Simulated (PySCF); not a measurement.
GeAt at PBE

Level: PBE. basis Ge aug-cc-pVDZ-PP with ECP10, At aug-cc-pVDZ-PP with ECP60; scalar-relativistic core potentials; PySCF 2.14.

For GeAt, the state is ²Π (doublet), unpaired electrons π ↑. The bond length is 2.655 Å, the harmonic wavenumber is 206 cm⁻¹ and the force constant is 1.37 mdyn/Å. The rotational constant Be is 0.04375 cm⁻¹ and the anharmonicity ωexe is 0.432 cm⁻¹. The vibration–rotation constant αe is 0.000128 cm⁻¹, the well depth De to Ge + At is 71.3 kcal/mol and the dissociation energy D0 is 71.0 kcal/mol. The bond order (Mayer) is 1.34 and the dipole moment (positive dipole means Ge(−)At(+)) is -0.99 D.

These are scalar-relativistic numbers at best; spin–orbit coupling would shift them, the dissociation energy most. The state is the lowest determinant that a PBE0 search found; another state may lie lower at other levels.
